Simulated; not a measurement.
Reactions of Br2ClGa (`[Cl][Ga]([Br])[Br]`).

Calculated with an electronic-structure code (gas phase, PBE0-D4/def2-TZVP geometries, no zero-point term in ΔE). CCSD(T)/CBS is the MP2 limit (def2-TZVPP, def2-QZVPP) plus CCSD(T) − MP2 in def2-TZVPP, frozen cores. This one scheme is used for every species, atoms too. Functionals use def2-TZVPP. B3LYP here is the variant with VWN-RPA as its local correlation; programs differ in this. No spin–orbit coupling; open shells (•) take unrestricted orbitals. Spin–orbit coupling would lower the free atoms: clearly for Br. Elements past krypton have def2 core potentials. For Br, Ga, Hf, I, Se outer-core shells are correlated without core-valence functions, so the limit isn't a true one: a few kJ/mol of doubt a bond, and 10 to 20 or more in all where bonds break to atoms. Scalar relativity is left out up to krypton. Each species was taken in one conformer, which may not be the lowest.

```json
{"reaction": "`[Cl][Ga]([Br])[Br]` + HCl → `[Cl][Ga]([Cl])[Br]` + HBr", "CCSD(T)/CBS(def2) (kJ/mol)": "13"}
{"reaction": "`[Cl][Ga]([Br])[Br]` + `OC(O)I` → `[Cl][GaH][Br]` + `OC(O)(Br)I`", "CCSD(T)/CBS(def2) (kJ/mol)": "182"}
{"reaction": "`[Cl][Ga]([Br])[Br]` + `C[N](C)[Hf]([F])([SeH])[N](C)C` → `C[N](C)[Ga]([Br])[Br]` + `C[N](C)[Hf]([F])([Cl])[SeH]`", "CCSD(T)/CBS(def2) (kJ/mol)": "?"}
{"reaction": "`[Cl][Ga]([Br])[Br]` + `OBCO` → `[OH][Ga]([Cl])[Br]` + `OBCBr`", "CCSD(T)/CBS(def2) (kJ/mol)": "?"}
{"reaction": "`[Cl][Ga]([Br])[Br]` → Br• + `[Cl][Ga][Br]`•", "CCSD(T)/CBS(def2) (kJ/mol)": "388"}
{"reaction": "`[Cl][Ga]([Br])[Br]` + H₂ → `[Br][GaH][Br]` + HCl", "CCSD(T)/CBS(def2) (kJ/mol)": "87"}
{"reaction": "`[Cl][Ga]([Br])[Br]` + NH₃ → `[NH2][Ga]([Br])[Br]` + HCl", "CCSD(T)/CBS(def2) (kJ/mol)": "62"}
```

(1) Fill in the missing values. (Best estimate.)

Largest T1 diagnostic: 0.014, for `C[N](C)[Hf]([F])([Cl])[SeH]`.

## Answers

(1) The calculation gave: `[Cl][Ga]([Br])[Br]` + `C[N](C)[Hf]([F])([SeH])[N](C)C` → `C[N](C)[Ga]([Br])[Br]` + `C[N](C)[Hf]([F])([Cl])[SeH]`: -40.9 kJ/mol; `[Cl][Ga]([Br])[Br]` + `OBCO` → `[OH][Ga]([Cl])[Br]` + `OBCBr`: +18.6 kJ/mol.

Wall-clock times of runs on species here (2 to 22 atoms): PBE0-D4/def2-TZVPP single point (18 runs), 0.05 to 8 s each on 2 to 4 threads, plus one NVIDIA H100 GPU for 3 of the runs; PBE0-D4/def2-TZVP vibrational analysis (17 runs), 0.15 s to 3.5 min each on 2 to 4 threads, plus one NVIDIA H100 GPU for 3 of the runs. They ran on various AMD EPYC, Arm Neoverse and Intel Xeon processors (where recorded). Some hosts and some GPUs were shared, and the program was a development build.
